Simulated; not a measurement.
Values are calculated unless marked as measured or tabulated.
O3+, configuration [He] 2s1.75 2p1 3p0.25 (fractional occupations, a model configuration). Code: a radial shooting solver on a logarithmic mesh with Libxc functionals. Model: scalar-relativistic Kohn-Sham, SCAN, spin-polarised, spherical densities, finite nucleus; open shells are filled with parallel spins first; meta-GGA in the generalised Kohn-Sham scheme; Fermi nuclear charge, rms radius 2.6991 fm.

Normalised radial functions P(r) = r R(r), r in bohr:

r	1s up	1s down	2s up
0.01775	0.6679	0.6690	0.1849
0.02239	0.8115	0.8128	0.2243
0.02824	0.9764	0.9780	0.2693
0.03561	1.1609	1.1627	0.3191
0.04491	1.3594	1.3615	0.3716
0.05664	1.5619	1.5644	0.4229
0.07142	1.7525	1.7552	0.4670
0.09007	1.9088	1.9116	0.4948
0.1136	2.0034	2.0062	0.4941
0.1421	2.0094	2.0120	0.4529
0.1792	1.9055	1.9075	0.3542
0.226	1.6831	1.6838	0.1880
0.285	1.3605	1.3598	-0.0469
0.3595	0.9849	0.9825	-0.3363
0.4533	0.6210	0.6180	-0.6435
0.5717	0.3331	0.3267	-0.9065
0.721	0.1464	0.1429	-1.0581
0.9093	0.0498	0.0484	-1.0470
1.147	0.0123	0.0117	-0.8748
1.446	0.0020	0.0019	-0.6037
1.824	0.0002	0.0002	-0.3331
2.282	0.0000	0.0000	-0.1458
2.877	0.0000	0.0000	-0.0455
3.629	0.0000	0.0000	-0.0097
4.576	0.0000	0.0000	-0.0012
5.771	0.0000	0.0000	-0.0001
7.278	0.0000	0.0000	0.0000
9.179	0.0000	0.0000	0.0000

1s up: eigenvalue -597.63 eV, 0 radial nodes, <r> = 0.199 bohr, 90 % of the charge inside 0.356 bohr. 1s down: eigenvalue -595.84 eV, 0 radial nodes, <r> = 0.198 bohr, 90 % of the charge inside 0.354 bohr. 2s up: eigenvalue -85.427 eV, 1 radial node at r = 0.273 bohr, <r> = 0.959 bohr, 90 % of the charge inside 1.48 bohr.

Empty levels of this run are not shown, since the potential may be unsettled where no density lies.

Run time: the calculation behind this needed 1.1 s of wall time on one thread (processor not recorded).
